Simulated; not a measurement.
Energy profile

The step: C₄H₁₂Si (C[Si](C)(C)C) → C₃H₈Si (C=[Si](C)C) + CH₄; bonds formed: C2–H4; bonds broken: Si1–C2, C3–H4 (atoms numbered as in the saddle structure below).

```csv
atom,x (Å),y (Å),z (Å)
Si1,-0.3199,-0.1998,-0.3115
C2,1.5228,0.5808,0.6927
C3,0.4368,-0.7209,-1.7954
H4,1.3173,0.0185,-0.5258
C5,-1.2942,1.3837,-0.2742
C6,-0.7727,-1.4325,1.0050
H7,2.0385,1.4715,0.3280
H8,0.8603,0.8949,1.5052
H9,2.2378,-0.1371,1.0976
H10,0.7281,-1.7551,-1.9460
H11,0.3898,-0.1154,-2.6942
H12,-1.4427,1.7733,0.7346
H13,-0.7991,2.1481,-0.8772
H14,-2.2756,1.1976,-0.7205
H15,-0.8968,-0.9822,1.9917
H16,-0.0147,-2.2162,1.0681
H17,-1.7159,-1.9094,0.7218
```

Electronic energies by CCSD(T) at an estimated basis limit (MP2 extrapolated from triple and quadruple zeta, plus CCSD(T) − MP2 in triple zeta), on PBE0-D4/def2-TZVP structures; C$_{4}$H$_{12}$Si, singlet; no counterpoise correction. Basis: def2-TZVPP and def2-QZVPP; cores frozen in the correlated methods. Extrapolation: Hartree–Fock as exp(−7.88 √X), correlation as X^−2.97.

(1) Give the profile in eV, counted from the start structure. (To be estimated.)

T1 diagnostic: at most 0.012.

## Answers

(1) By the calculation:
```tsv
point	eV
start structure	0.000
saddle	4.050
end structure	2.195
separated: C$_{3}$H$_{8}$Si (linked as [CH2][Si]([CH3])[CH3]; Si1, C3, C5, C6, H10, H11, H12, H13, H14, H15, H16, H17; singlet) + CH$_{4}$ (C2, H4, H7, H8, H9; singlet)	2.253
```

For scale, one of the runs: CCSD(T)/def2-TZVPP, 334 basis functions, launched by `dft run in.yaml --threads 8 --pin off --events-out ev --progress --plain --max-ram 19148MiB`. Time: 66 s of wall clock on 8 CPU threads of an Intel Xeon 6975P-C; the host was shared. Peak host memory: 17 GiB.
